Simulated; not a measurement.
Reactions of `NC[SiH](F)Br`.

Computed with an electronic-structure code on PBE0-D4/def2-TZVP structures; ΔE is electronic, products minus reactants. CBS: MP2 limit from def2 TZ/QZ plus the TZ coupled-cluster correction, frozen cores. This one scheme is used for every species. DFT in def2-TZVPP. For Br outer-core shells are correlated without core-valence functions, which leaves a few kJ/mol of doubt a bond. Scalar relativity is left out up to krypton. One conformer a species, not always the lowest.

```tsv
reaction	HF/CBS(def2) (kJ/mol)	ωB97M-V (kJ/mol)	CCSD/CBS(def2) (kJ/mol)
`NC[SiH](F)Br` + H₂ → `NC[SiH2]F` + HBr	63	86	82
`NC[SiH](F)Br` + HBr → `F[SiH](Br)Br` + CH₃NH₂	-106	-92	-97
`NC[SiH](F)Br` + NH₃ → `NC[SiH](N)F` + HBr	22	26	28
`NC[SiH](F)Br` + `N[SiH3]` → `F[SiH](Br)N[SiH3]` + CH₃NH₂	-100	-83	-88
`NC[SiH](F)Br` → `NCF` + `[SiH]Br`	347	358	369
`NC[SiH](F)Br` + CH₄ → `C[SiH](F)CN` + HBr	103	100	101
`NC[SiH](F)Br` + CH₄ → `CC[SiH](F)Br` + NH₃	-40	-38	-43
```

Give the CCSD(T)/CBS values in the same order. (Best estimate.)

The program gave: 87, -95, 30, -87, 370, 102, -42 kJ/mol.

Largest T1 diagnostic: 0.011, for `[SiH]Br`.

Wall times of runs on species here (2 to 13 atoms): PBE0-D4/def2-TZVPP single point (15 runs), 0.05 to 6.5 s each; PBE0-D4/def2-TZVP vibrational analysis (12 runs), 0.15 s to 3.4 min each. They ran on 2 to 4 threads of various AMD EPYC, Arm Neoverse and Intel Xeon processors (where recorded). Some hosts were shared with other jobs. The program was a development build.
